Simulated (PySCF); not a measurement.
C2H9BeGeN (SMILES C[N](C)[Be][GeH3]), singlet, at a GFN2-xTB geometry (such geometries of metal compounds can be far from the true shape).

The PySCF input:
```python
from pyscf import gto, scf, mcscf, mp
import numpy

mol = gto.Mole()
mol.atom = '''
    Be    0.246504   -0.184371   -0.197046
    N     1.265778   -0.938201   -1.007129
    C     2.694954   -0.869725   -0.797813
    C     0.953925   -1.831569   -2.100524
    H     3.101003   -1.859122   -0.555265
    H     3.203354   -0.505679   -1.698682
    H     2.915080   -0.192269    0.023899
    H     1.422268   -1.487193   -3.030388
    H     1.318317   -2.844628   -1.891885
    H    -0.122812   -1.872385   -2.247417
    Ge   -1.201974    0.890166    0.955042
    H    -1.726915    0.294836    2.233634
    H    -0.857869    2.252288    1.495291
    H    -2.528988    1.241502    0.337564
'''
mol.basis = 'sto-3g'
mol.charge = 0
mol.spin = 0
mol.verbose = 4
mol.build()

mf = scf.RHF(mol)
mf.kernel()
mc = mcscf.CASSCF(mf, 6, 6)
mc.fix_spin_(ss=0.0)
noons, natorbs = mcscf.addons.make_natural_orbitals(mp.MP2(mf).run())
mc.kernel(natorbs)
occ = numpy.linalg.eigvalsh(mc.fcisolver.make_rdm1(mc.ci, mc.ncas, mc.nelecas))[::-1]
ss = mc.fcisolver.spin_square(mc.ci, mc.ncas, mc.nelecas)[0]
print('natural occupations', occ.round(4), ' <S^2>', round(ss, 4))
```

**Question.** What does this run give for the total energy, natural occupations of the active orbitals, SCF-reference HOMO-LUMO gap, SCF-reference Mulliken (on the basis functions themselves) charges in atom order, number of basis functions?

**Answer.** 
- total energy = -2200.1088 Eh
- natural occupations of the active orbitals = 1.98, 1.98, 1.97, 0.03, 0.02, 0.02
- SCF-reference HOMO-LUMO gap = 14.06 eV
- SCF-reference Mulliken (on the basis functions themselves) charges in atom order = Be1 0.15, N2 -0.37, C3 -0.08, C4 -0.08, H5 0.06, H6 0.06, H7 0.06, H8 0.06, H9 0.06, H10 0.06, Ge11 0.41, H12 -0.14, H13 -0.13, H14 -0.13
- number of basis functions = 47
